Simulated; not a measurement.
`C[Se][SiH2]S` + `BO` → `BO[SiH2]S` + `C[SeH]`  (ligand exchange at the Si–Se bond)

Gas-phase electronic energies from the program, PBE0-D4/def2-TZVP geometries. CCSD(T)/CBS adds triple-zeta CCSD(T) − MP2 to the extrapolated MP2 energy (def2 sets, frozen cores). This one scheme is used for every species. Functionals use def2-TZVPP. B3LYP here is the variant with VWN-RPA as its local correlation; programs differ in this. For Se outer-core shells are correlated without core-valence functions, which leaves a few kJ/mol of doubt a bond. Scalar relativity is left out up to krypton. One conformer a species, not always the lowest.

`C[Se][SiH2]S`:

```xyz
10

C     0.769    0.027   -1.618
Se   -0.914    0.809   -0.996
Si   -1.019   -0.296    0.974
S     0.698    0.008    2.211
H     1.533    0.145   -0.852
H     1.053    0.578   -2.513
H     0.627   -1.024   -1.861
H    -1.041   -1.769    0.795
H    -2.271    0.178    1.614
H     0.566    1.345    2.245
```

`BO`:

```xyz
5

B     0.339   -0.248    0.027
O    -0.900    0.108   -0.365
H     0.740   -1.310   -0.350
H     0.995    0.481    0.722
H    -1.174    0.969   -0.036
```

`BO[SiH2]S`:

Cartesian coordinates in Å:
```
B 0.856 1.515 -0.638
O 0.280 0.300 -0.760
Si 0.008 -0.895 0.352
S -1.978 -0.849 1.098
H 1.319 1.857 0.418
H 0.892 2.220 -1.606
H 0.275 -2.167 -0.352
H 0.877 -0.702 1.537
H -2.529 -1.279 -0.050
```

`C[SeH]`:

Z-matrix (Å, degrees):
```
C
Se 1 1.949
H 1 1.088 2 110.6
H 1 1.087 2 110.6 3 -123.3
H 1 1.089 2 106.0 3 118.4
H 2 1.468 1 95.4 3 61.7
```

```csv
level,ΔE (kcal/mol)
PBE-D4,-0.9
r2SCAN-D4,-4.0
B3LYP-D4,-5.2
ωB97M-V,-5.2
PBE,-2.0
r2SCAN,-4.3
MP2/def2-QZVPP,-3.9
SCS-MP2/def2-QZVPP,-5.8
```

Problem. What does CCSD(T)/CBS give? (An estimate is asked.)

Solution. The program gave: -4.5 kcal/mol. The listed levels differ from it by 3.6, 0.5, -0.7, -0.7, 2.5, 0.2, 0.6, -1.3 kcal/mol.

Largest T1 diagnostic among the species: 0.014.

From PBE to PBE0 (25 % exact exchange), in def2-TZVPP and without D4, ΔE moves by −1.1 kcal/mol. The D4 term adds +1.7 kcal/mol with B3LYP and +0.9 kcal/mol with PBE0; it sums over pairs of atoms, weighted by their polarisabilities, and B3LYP, whose exchange is more repulsive, gets the larger term. In def2-TZVPP, CCSD(T) changes the Hartree–Fock value by +5.4 kcal/mol (the triples alone add +1.0 kcal/mol) and MP2 changes it by +6.6 kcal/mol.

CCSD(T)/CBS has its own doubt, a few kJ/mol and more with outer-core shells, so smaller differences from it don't rank the levels.

Wall-clock times of runs on species here (5 to 10 atoms): PBE-D4/def2-TZVPP single point (4 runs), 0.75 to 3.7 s each on 2 to 4 threads; B3LYP-D4/def2-TZVPP single point (4 runs), 0.85 to 8 s each on 2 to 4 threads; B97M-V/def2-TZVPP single point (3 runs), 2.5 to 11 s each on 2 threads; MP2/def2-QZVPP single point (3 runs), 9.5 to 25 s each on 2 to 4 threads; CCSD(T)/def2-QZVPP single point, 37 s on 2 threads; CCSD(T)/def2-TZVPP single point (4 runs), 2.5 s to 2.9 min each on 2 to 4 threads. They ran on Arm Neoverse V1 or Intel Xeon Platinum 8175M (where recorded). Some hosts were shared, so the times are rough. The program was a development build.
